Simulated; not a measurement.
`C[SiH2]C(F)S` + `N/C=C/[SiH3]` → `C[SiH2]/C=C/[SiH3]` + `NC(F)S`  (formal exchange of groups at the Si–C bond)

Program: an electronic-structure code. Geometries: PBE0-D4/def2-TZVP. ΔE: electronic, gas phase. CBS: MP2 limit from def2 TZ/QZ plus the TZ coupled-cluster correction, frozen cores. Double bonds are as drawn, so ΔE can hold a change between cis and trans. Each species was taken in one conformer, which may not be the lowest.

| level | ΔE (kJ/mol) |
| --- | --- |
| HF/def2-SVP | -8.2 |
| MP2/def2-TZVPP | 1.7 |
| MP2/def2-QZVPP | 3.3 |
| CCSD/CBS(def2) | -0.2 |

Problem. What does CCSD(T)/CBS give? (An estimate is asked.)

Solution. The program gave: +0.8 kJ/mol. The listed levels differ from it by -9.0, 0.9, 2.5, -1.0 kJ/mol.

Largest T1 diagnostic among the species: 0.012.

At CCSD(T), def2-SVP lies −3.3 kJ/mol from the extrapolated value and def2-TZVPP −2.5 kJ/mol. Leaving LDA and LC-ωPBE aside and taking each functional with its dispersion term where it has one, the values, not all of them listed here, spread over 9.1 kJ/mol, from B2PLYP to PBE-D4. LDA lies +6.3 kJ/mol from PBE without D4.

CCSD(T)/CBS has its own doubt, a few kJ/mol and more with outer-core shells, so smaller differences from it don't rank the levels.

Wall times of runs on species here (8 to 15 atoms): PBE-D4/def2-TZVPP single point (4 runs), 1.7 to 2.8 s each; CCSD(T)/def2-TZVPP single point (4 runs), 62 s to 6.1 min each. They ran on 2 to 4 threads of various Arm Neoverse and Intel Xeon processors. The hosts were shared, and the program was a development build.
